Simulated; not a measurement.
`C=CO[SiH2][SiH3]` and `C=C[O][GaH2]` differ in one atom or group.

PBE0-D4/def2-TZVP geometries, multiplicity 1. Each molecule was computed in one conformer, which needn't be the lowest.

Scalar relativity is left out up to krypton.

| property | `C=CO[SiH2][SiH3]` |
| --- | --- |
| LUMO energy (PBE/def2-TZVPP) / eV | -1.29 |
| zero-point energy (PBE0-D4/def2-TZVP) / kJ/mol | 232.9 |
| HOMO–LUMO gap (ωB97M-V/def2-TZVPP) / eV | 10.46 |
| LUMO energy (PBE0/def2-TZVPP) / eV | -0.42 |
| HOMO energy (PBE0/def2-TZVPP) / eV | -6.89 |
| size of the dipole moment (PBE/def2-TZVPP) / D | 0.82 |

Problem. What does the change do to each property? (An estimate is asked.)

Solution. Computed: 
| property | `C=C[O][GaH2]` | shift |
| --- | --- | --- |
| LUMO energy (PBE/def2-TZVPP) / eV | -2.31 | -1.02 |
| zero-point energy (PBE0-D4/def2-TZVP) / kJ/mol | 157.4 | -75.5 |
| HOMO–LUMO gap (ωB97M-V/def2-TZVPP) / eV | 9.08 | -1.38 |
| LUMO energy (PBE0/def2-TZVPP) / eV | -1.51 | -1.09 |
| HOMO energy (PBE0/def2-TZVPP) / eV | -6.67 | 0.22 |
| size of the dipole moment (PBE/def2-TZVPP) / D | 1.11 | 0.29 |

With PBE0 the HOMO rises by 0.22 eV and the LUMO falls by 1.09 eV, so the gap narrows by about 1.31 eV. PBE moves the HOMO by 0.17 eV and ωB97M-V by 0.19 eV. The zero-point energy changes by -75.5 kJ/mol with -12 modes. Dipoles are sizes alone; their direction can turn.

Positive LUMOs are unbound, so they and the gaps depend on the basis.

Wall-clock times of runs on species here (9 to 13 atoms): PBE0-D4/def2-TZVPP single point (2 runs), 3.2 to 3.9 s each; B97M-V/def2-TZVPP single point (2 runs), 12 to 13 s each; PBE0-D4/def2-TZVP relaxation (2 runs), 46 to 73 s each; PBE0-D4/def2-TZVP vibrational analysis (2 runs), 2.3 to 3.8 min each. They ran on 2 to 4 threads of Arm Neoverse V1 or Arm Neoverse V2. The hosts were shared with other jobs. The program was a development build.
